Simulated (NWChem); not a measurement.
System: CH₈BN; SMILES of its parts BC.N

```xyz
11

B      0.7015    -0.0777     0.0000
H      1.3812     0.0424    -1.0181
H      1.3812     0.0424     1.0181
C     -0.2746    -1.3592     0.0000
H      0.3288    -2.2818     0.0000
H     -0.9278    -1.4225    -0.8907
H     -0.9278    -1.4225     0.8907
N     -0.2460     1.2688     0.0000
H     -0.8486     1.2944    -0.8243
H      0.3234     2.1152     0.0000
H     -0.8486     1.2944     0.8243
```
Atoms are numbered in this order, from 1.

All runs: NWChem. Medium grid unless said otherwise, to which SCAN and Minnesota functionals are sensitive. The geometry was optimised at PBE0/def2-SVP. Total energies of different functionals are on different scales.

```
level                                 energy (Ha)  highest occupied level (eV)  orbital gap (eV)  dipole (D)
------------------------------------  -----------  ---------------------------  ----------------  ----------
B3LYP/def2-SVP                          -122.4520                        -6.99              7.23        5.33
PBE/def2-SVP                            -122.2582                        -5.80              5.53        5.29
M06/def2-SVP                            -122.3468                        -7.14              7.51        5.30
LDA (Slater exchange, PW92)/def2-SVP    -121.2696                        -5.78              5.42        5.32
PBE0/def2-SVP                           -122.2888                        -7.19              7.84        5.36
KT2/def2-SVP                            -124.4778                   (withheld)        (withheld)  (withheld)
SCAN/def2-SVP                           -122.3769                        -6.15              6.63        5.37
```

Question: What belongs in the gaps?

Answer: 
- KT2/def2-SVP, highest occupied level (eV): -5.89
- KT2/def2-SVP, orbital gap (eV): 5.57
- KT2/def2-SVP, dipole (D): 5.20
